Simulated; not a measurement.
Reactions of C2H5FSeSi, SMILES `C=C([SeH])[SiH2]F`.

Gas-phase electronic energies from the program, PBE0-D4/def2-TZVP geometries. CBS: MP2 limit from def2 TZ/QZ plus the TZ coupled-cluster correction, frozen cores. This one scheme is used for every species. For Ga, Ge, Se outer-core shells are correlated without core-valence functions, which leaves a few kJ/mol of doubt a bond. Scalar relativity is left out up to krypton. Each species was taken in one conformer, which may not be the lowest.

Problem. Order these by ΔE at CCSD(T)/CBS, lowest first. (An estimate is asked.)
A. `C=C([SeH])[SiH2]F` → `CC1(F)[SiH2][Se]1`
B. `C=C([SeH])[SiH2]F` + H₂ → `C=C([SiH3])[SeH]` + H–F
C. `C=C([SeH])[SiH2]F` → `C=C(F)[SeH]` + `[SiH2]`
D. `C=C([SeH])[SiH2]F` + `CCl` → `C=C(CCl)[SiH2]F` + H₂Se
E. `C=C([SeH])[SiH2]F` + CH₄ → `C=C(C)[SiH2]F` + H₂Se
F. `C=C([SeH])[SiH2]F` + `[NH2][GeH3]` → `N[SiH2]F` + `C=[C]([GeH3])[SeH]`
G. `C=C([SeH])[SiH2]F` + HCl → `C=C(Cl)[SeH]` + `F[SiH3]`
H. `C=C([SeH])[SiH2]F` + `C[O][GaH][CH3]` → `C[O][GaH][SeH]` + `C=C(C)[SiH2]F`

Solution. H (-110.1 kJ/mol), F (-58.2 kJ/mol), D (-2.6 kJ/mol), E (+9.9 kJ/mol), G (+77.5 kJ/mol), B (+114.4 kJ/mol), A (+133.1 kJ/mol), C (+460.4 kJ/mol).

Largest T1 diagnostic: 0.014, for `[SiH2]`.

Wall times of runs on species here: PBE0-D4/def2-TZVP relaxation (20 runs), 0.15 to 72 s each. They ran on 2 to 4 threads of various AMD EPYC and Arm Neoverse processors (where recorded), plus one NVIDIA H100 GPU for one of the runs. Some shared hosts and GPUs; development build.
